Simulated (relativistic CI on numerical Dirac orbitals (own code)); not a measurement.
Og XV: sensitivity of the levels to the model

Base calculation: Dirac-Coulomb-Breit CI, KLI orbitals optimised for each configuration, model QED (radiative potential, 1s self-energy scaled to tabulated hydrogen-like ionisation energies up to Z = 110 and extrapolated), unscaled Slater integrals.

CI space (outside the closed core [Xe] 4f14 5d10): 5f¹⁴6s²6p⁶6d⁴, 5f¹⁴6s²6p⁶6d³7s, 5f¹⁴6s²6p⁶6d³6f, 5f¹⁴6s²6p⁵6d⁵, 5f¹⁴6s²6p⁶6d³7p, 5f¹⁴6s²6p⁶6d²7s7p, 5f¹⁴6s²6p⁶6d³5g, 5f¹⁴6s²6p⁶6d²6f7s, 5f¹⁴6s²6p⁶6d³6g, 5f¹⁴6s²6p⁵6d⁴6f, 5f¹⁴6s²6p⁶6d³7d, 5f¹⁴6s²6p⁶6d²5g7p, 5f¹⁴6s²6p⁶6d²5g6f, 5f¹⁴6s²6p⁶6d³8s, 5f¹⁴6s6p⁶6d⁵, 5f¹⁴6s²6p⁵6d⁴7s, 5f¹⁴6s²6p⁶6d³8p, 5f¹³6s²6p⁶6d⁵, 5f¹⁴6s²6p⁶6d³7f, 5f¹⁴6s²6p⁶6d²6g7p, 5f¹⁴6s²6p⁶6d³9s, 5f¹⁴6s²6p⁵6d⁴8s, 5f¹⁴6s²6p⁶6d²7s², 5f¹⁴6s²6p⁶6d6f7s², 5f¹⁴6s²6p⁶6d7s²7p, 5f¹⁴6s²6p⁶6d5g7s², 5f¹⁴6s²6p⁶6d6g7s², 5f¹⁴6s²6p⁶6d²5g7s, 5f¹⁴6s²6p⁶6d5g6f7s, 5f¹⁴6s²6p⁶6d5g7s7p, 5f¹⁴6s²6p⁶6d5g²7s, 5f¹⁴6s²6p⁶6d5g6g7s, 5f¹⁴6s²6p⁶6d²7p², 5f¹⁴6s²6p⁶6d7s7p², 5f¹⁴6s²6p⁶6d6f7p², 5f¹⁴6s²6p⁶6d7p³, 5f¹⁴6s²6p⁶6d5g7p², 5f¹⁴6s²6p⁶6d6g7p², 5f¹⁴6s²6p⁶6d²6g7s, 5f¹⁴6s²6p⁶6d6f6g7s, 5f¹⁴6s²6p⁶6d6g7s7p, 5f¹⁴6s²6p⁶6d6g²7s, 5f¹⁴6p⁶6d⁶, 5f¹⁴6p⁵6d⁷. Double excitations out of closed p, d and f shells are left out; levels of such configurations are missing from the list, as are those of other unlisted configurations, and high levels can miss mixing partners. These lack a partner that the ground configuration has and come out too high: 5f¹⁴6s²6p⁵6d⁴6f, 5f¹⁴6s²6p⁵6d⁴7s, 5f¹³6s²6p⁶6d⁵, 5f¹⁴6s²6p⁵6d⁴8s.

The lowest level and the first level of each name with at least 55 % of one term (blank where a level has no safe partner in the second run):

```csv
Level,Base (cm⁻¹),Shift (cm⁻¹)
5f¹⁴6s²6p⁶6d⁴ ³P0,0,0
5f¹⁴6s²6p⁶6d⁴ ⁵D1,57901,-221
5f¹⁴6s²6p⁶6d⁴ ⁵D0,129188,-938
5f¹⁴6s²6p⁶6d⁴ ³H5,140109,+1731
5f¹⁴6s²6p⁶6d⁴ ³G5,213428,+1806
5f¹⁴6s²6p⁶6d⁴ ¹S0,239886,+1309
5f¹⁴6s²6p⁶6d⁴ ¹G4,248089,+1260
5f¹⁴6s²6p⁶6d³7s ⁵F1,288995,-11695
5f¹⁴6s²6p⁶6d³7s ⁵F3,349280,-11860
5f¹⁴6s²6p⁶6d³7s ³F2,368017,-11030
5f¹⁴6s²6p⁶6d³7s ³P0,379798,-10978
5f¹⁴6s²6p⁶6d³7s ³H6,441913,-10398
```

At this charge energies of transitions that change n are usually good to better than 1 %, and those within a shell (Δn = 0) to a few per cent. Terms inside the open d or f shell come out 10 to 20 % too wide with unscaled integrals. Levels and lines within the n = 5 or 6 shells can be off by up to 10 % or somewhat more, and those that change n by about 2 %, since core polarisation is missing.

Problem. One thing was changed in a second run, which moved the levels as shown. Which?
A. QED terms removed
B. Breit term removed
C. one mean potential for all configurations
D. configuration mixing switched off

Solution. D. Configuration mixing switched off. Without mixing, levels that were pushed by configurations of the same parity and J return to their single-configuration places.

LS names give the leading component of a level, which can be under half, so a name can repeat, a term be missing and a line seem to break the LS rules.

Timing: of two timed runs behind this, the shorter needed 20 s of wall time and the longer 21 s, on one thread of Intel Xeon Platinum 8375C (Ice Lake). The hosts were shared, so the times are rough.
